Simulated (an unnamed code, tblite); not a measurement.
Cost and result up the ladder for Cu(CNMe)(OH) (C₂H₄CuNO) (9 atoms). Total charge 0; singlet. Geometry: PBE0-D4/def2-SVP.

Cartesian coordinates in Å:
```
Cu -1.001 -1.702 0.887
C -0.173 -0.320 0.072
N 0.364 0.582 -0.440
C 1.009 1.665 -1.059
H 1.015 1.525 -2.150
H 2.048 1.739 -0.704
H 0.484 2.602 -0.823
O -1.821 -3.090 1.633
H -1.925 -3.001 2.585
```

The unnamed code on 4 threads of Arm Neoverse V1 on a shared host; xTB runs through tblite on one thread. Times are rough, summed over both states, and most runs start from the orbitals of an earlier one. PBE0-D4/def2-TZVP serves as the yardstick here, not as an exact answer. The other state is a doublet.

The xTB rows come from tblite.

Raw xTB energies of ions are shifted by several eV.

```tsv
level	functions	vertical IE (eV)	difference from PBE0-D4/def2-TZVP (eV)
PBE-D4/def2-TZVP	193	8.26	0.07
PBE0-D4/def2-TZVP (with forces)	193	8.19	0.00
GFN1-xTB	33	12.92	4.72
r2SCAN-D4/def2-TZVP	193	8.19	0.00
```

Task: Estimate how long each takes.

Result: PBE-D4/def2-TZVP 6 s; r2SCAN-D4/def2-TZVP 14 s; PBE0-D4/def2-TZVP (with forces) 16 s. On shared hardware such times vary by a factor of up to 3.
